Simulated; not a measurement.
`C[SiH2]C(C)=S` + silanol → `C[SiH2]O[SiH3]` + `CC=S` at 500 K and 1 bar (ligand exchange at the Si–C bond).

Isolated molecules relaxed with PBE0-D4/def2-TZVP; ΔE leaves out vibrations. CCSD(T)/CBS is the MP2 limit (def2-TZVPP, def2-QZVPP) plus CCSD(T) − MP2 in def2-TZVPP, frozen cores. This one scheme is used for every species. Each species was taken in one conformer, which may not be the lowest.

```csv
species,CCSD(T)/CBS energy (Eh),H − E (kJ/mol),S (J/(mol·K))
`C[SiH2]C(C)=S`,-805.81723,310.0,447.3
`O[SiH3]`,-366.69042,127.4,292.9
`C[SiH2]O[SiH3]`,-696.28988,269.9,442.2
`CC=S`,-476.26007,167.9,307.9
```

H − E and S are ideal-gas, rigid-rotor, harmonic terms from PBE0-D4/def2-TZVP, for one conformer and one mirror image of each species. 1 Eh = 2625.50 kJ/mol, R = 8.31446 J/(mol·K).

Task: By hand: ΔE, ΔH, ΔS and ΔG.

Result: ΔE = (-696.28988) + (-476.26007) − (-805.81723) − (-366.69042) = -0.04230 Eh = -111.1 kJ/mol. Δ(H − E) = 269.9 + 167.9 − 310.0 − 127.4 = 0.4, so ΔH = -110.7 kJ/mol. ΔS = 442.2 + 307.9 − 447.3 − 292.9 = 9.9 J/(mol·K). ΔG = -110.7 − 500 × (9.9)/1000 = -115.7 kJ/mol.

Task: By hand: the equilibrium constant, and the temperature at which ΔG would vanish if ΔH and ΔS stayed fixed.

Result: log₁₀ K = −ΔG/(RT ln 10) = 12.1. ΔH and −TΔS have one sign here, so there is no such temperature.

The number of gas molecules stays the same, so ΔS is small and ΔH decides. A doubt of 5 kJ/mol in ΔE shifts log₁₀ K by 0.5 here. Other conformers and mirror images would add mixing entropy, several J/(mol·K) or more a flexible species. Modes under 60 cm⁻¹, often nearly free rotors, make the harmonic entropy too high. These are equilibria of isolated gas molecules and say nothing of rates. Largest T1 diagnostic: 0.016 (customary marks: 0.02 for closed shells, 0.045 for open ones).

ΔS is within the doubt of such terms, so its sign, and with it that verdict, could turn.

Wall-clock times of runs on species here (6 to 13 atoms): PBE0-D4/def2-TZVPP single point (4 runs), 1 to 6.5 s each on 2 to 4 threads; CCSD(T)/def2-TZVPP single point (4 runs), 5.5 s to 3 min each on 2 to 4 threads, plus one NVIDIA H100 GPU for one of the runs; CCSD(T)/def2-QZVPP single point, 23 s on one NVIDIA H100 GPU, with 2 threads; PBE0-D4/def2-TZVP vibrational analysis (4 runs), 22 s to 6.1 min each on 2 to 4 threads. They ran on Arm Neoverse V1 or Arm Neoverse V2 (where recorded). Some hosts and some GPUs were shared, and the program was a development build.
